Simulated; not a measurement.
Zn3+, configuration [Ne] 3s1.5 3p6 3d9 4s0.5 (fractional occupations, a model configuration). Calculated with a radial shooting solver on a logarithmic mesh with Libxc functionals: Dirac Kohn-Sham, BLYP, spin-unpolarised, spherical densities, finite nucleus; open shells fill j = l - 1/2 first; Fermi nuclear charge, rms radius 3.9283 fm.

Unscreened Slater integrals over Kohn-Sham orbitals (hartree). Large and small components are both included.

integral,value
"F0(4s1/2,4s1/2)",0.45487
"F0(4s1/2,3d5/2)",0.57131
"G2(4s1/2,3d5/2)",0.063466
"F0(4s1/2,3d3/2)",0.57170
"G2(4s1/2,3d3/2)",0.062780
"F0(4s1/2,3p3/2)",0.57965
"G1(4s1/2,3p3/2)",0.040621
"F0(3d5/2,3d5/2)",1.1537
"F2(3d5/2,3d5/2)",0.53779
"F4(3d5/2,3d5/2)",0.33534
"F0(3d5/2,3d3/2)",1.1570
"F2(3d5/2,3d3/2)",0.53925
"G2(3d5/2,3d3/2)",0.53858
"G4(3d5/2,3d3/2)",0.33585
"F0(3d5/2,3p3/2)",1.2102
"F2(3d5/2,3p3/2)",0.57400
"G1(3d5/2,3p3/2)",0.70554
"G3(3d5/2,3p3/2)",0.43053
"F0(3d3/2,3d3/2)",1.1602
"F2(3d3/2,3d3/2)",0.54073
"F0(3d3/2,3p3/2)",1.2137
"F2(3d3/2,3p3/2)",0.57551
"G1(3d3/2,3p3/2)",0.70674
"G3(3d3/2,3p3/2)",0.43135
"F0(3p3/2,3p3/2)",1.2820
"F2(3p3/2,3p3/2)",0.64059

The calculation behind this took 0.1 s of wall time on one thread (processor not recorded).
